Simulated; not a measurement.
A set of 12 reactions (silylene extrusion), with CCSD(T)/CBS values in kJ/mol:

```tsv
reaction	ΔE
`OC[SiH2][SiH2]O` → `OC[SiH2]O` + `[SiH2]`	222.2
`NC([TeH])[SiH2]F` → `[SiH2]` + `NC(F)[TeH]`	447.3
`OC#C[SiH3]` → `C#CO` + `[SiH2]`	280.3
`CB[SiH2]CC` → `BC` + `CC[SiH]`	214.5
`F[Si@H](Cl)[Si@@H](F)Cl` → `F[SiH](F)Cl` + `[SiH]Cl`	161.8
`C[Si](Cl)(Cl)C#N` → `Cl[Si]Cl` + `CC#N`	201.1
`[CH3][AlH][SiH](C)S` → `[CH3][AlH][CH3]` + `[SiH]S`	165.3
`C[SiH](N)Cl` → `C[Si]Cl` + NH₃	255.5
`CN[SiH2]OC` → CH₃NH₂ + `CO[SiH]`	247.3
`BC([SiH3])[SiH2]Cl` → `BC[SiH2]Cl` + `[SiH2]`	253.9
`F/C=C(\[SiH3])CF` → `F/C=C\CF` + `[SiH2]`	237.7
`B[SiH](Cl)Br` → `BCl` + `[SiH]Br`	170.4
```

Gas-phase electronic energies from the program, PBE0-D4/def2-TZVP geometries. CCSD(T)/CBS adds triple-zeta CCSD(T) − MP2 to the extrapolated MP2 energy (def2 sets, frozen cores). This one scheme is used for every species. Double bonds are as drawn, so ΔE can hold a change between cis and trans. DFT in def2-TZVPP. B3LYP here is the variant with VWN-RPA as its local correlation; programs differ in this. def2 core potentials past Kr. For Br, Te outer-core shells are correlated without core-valence functions, which leaves a few kJ/mol of doubt a bond. Scalar relativity is left out up to krypton. One conformer a species, not always the lowest. Close contacts that the SMILES don't draw, and that count in the energies: Br···B 2.50 Å in `B[SiH](Cl)Br`.

(1) Give the mean, mean absolute and largest difference (level minus CCSD(T)/CBS, kJ/mol) for: PBE-D4, r2SCAN-D4, B3LYP-D4, ωB97M-V, B2PLYP, PBE, r2SCAN, SCS-MP2/def2-TZVPP, HF/def2-QZVPP, MP2/def2-QZVPP, SCS-MP2/def2-QZVPP, HF/CBS(def2), MP2/CBS(def2), CCSD/CBS(def2). (An estimate is asked.)

The largest T1 diagnostic in the set is 0.016, for `[SiH]S` (customary mark 0.02).

CCSD(T)/CBS is a level of theory with its own doubt, and the functionals carry their triple-zeta basis error, so these figures describe this set and don't rank the functionals.

## Answers

(1) Computed: 
```csv
level,mean,mean absolute,largest
PBE-D4,-0.4,10.2,-22.2
r2SCAN-D4,16.4,16.4,24.3
B3LYP-D4,-8.2,8.2,-19.6
ωB97M-V,-8.2,8.2,-16.9
B2PLYP,-9.8,9.8,-17.0
PBE,-10.2,11.7,-34.7
r2SCAN,13.7,13.7,22.9
SCS-MP2/def2-TZVPP,-0.2,3.8,-7.4
HF/def2-QZVPP,-21.3,21.4,-44.3
MP2/def2-QZVPP,16.0,16.0,28.7
SCS-MP2/def2-QZVPP,4.1,4.6,9.9
HF/CBS(def2),-21.2,21.4,-44.3
MP2/CBS(def2),18.7,18.7,33.4
CCSD/CBS(def2),-3.8,3.9,-6.9
```

Wall times of runs on species here (3 to 16 atoms): PBE-D4/def2-TZVPP single point (32 runs), 0.3 to 5.5 s each on 2 to 4 threads, plus one NVIDIA H100 GPU for one of the runs; B3LYP-D4/def2-TZVPP single point (32 runs), 0.3 to 12 s each on 2 to 4 threads, plus one NVIDIA H100 GPU for one of the runs; CCSD(T)/def2-TZVPP single point (32 runs), 0.35 s to 13 min each on 2 to 4 threads, plus one NVIDIA H100 GPU for 4 of the runs; PBE0-D4/def2-TZVP vibrational analysis (25 runs), 0.9 s to 3.7 min each on 2 to 4 threads, plus one NVIDIA H100 GPU for 2 of the runs. They ran on various AMD EPYC, Arm Neoverse and Intel Xeon processors (where recorded). Some hosts and some GPUs were shared, so the times are rough. The program was a development build.
